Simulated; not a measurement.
The numbers below are computed, except where a source is named.
All-electron atom: Rh7+ in [Ar] 3d10 4s1.75 4p6 4d2 5s0.25 (fractional occupations, a model configuration).

Code: a radial shooting solver on a logarithmic mesh with Libxc functionals. Model: Dirac Kohn-Sham, PBE, spin-unpolarised, spherical densities, point nucleus; open shells fill j = l - 1/2 first.

Energy parts (hartree):
part                        energy
total                  -4771.32374
kinetic                 4975.40059
electron-nucleus      -11386.42616
Hartree                 1774.46007
exchange-correlation    -134.75824

Orbitals (lengths in bohr, moments of r in powers of bohr; r(max) is where P^2 peaks; r(90%) holds 90 % of the orbital's charge):
orbital  occ.  eigenvalue (hartree)  r(90%)   r(max)
1s1/2       2             -850.6173  0.0585  0.02117
2s1/2       2             -127.1022   0.219   0.1199
2p1/2       2             -118.0062   0.197  0.09294
2p3/2       4             -112.6919   0.204  0.09702
3s1/2       2             -26.28417   0.575   0.3513
3p1/2       2             -22.72727   0.577   0.3379
3p3/2       4             -21.80947   0.592   0.3476
3d3/2       4             -15.52317   0.583   0.2893
3d5/2       6             -15.34162   0.588   0.2920
4s1/2    1.75              -7.09695    1.35   0.8667
4p1/2       2              -5.95730    1.44   0.9030
4p3/2       4              -5.79004    1.47   0.9244
4d3/2       2              -3.97268    1.73    1.023
4d5/2       0              -3.94704    1.74    1.030
5s1/2    0.25              -2.89859    2.77    1.897

The highest occupied level is 5s1/2 at -78.875 eV. The configuration is held as typed, so some empty levels lie below it. Summed over all electrons, <r^2> = 15.99 bohr^2, which gives a Langevin (diamagnetic) susceptibility term of -12.7 x 10^-6 cm^3/mol.

Timing: the run behind this needed 0.12 s on one thread of Arm Neoverse V2. The host was shared with other jobs, which can slow a run.
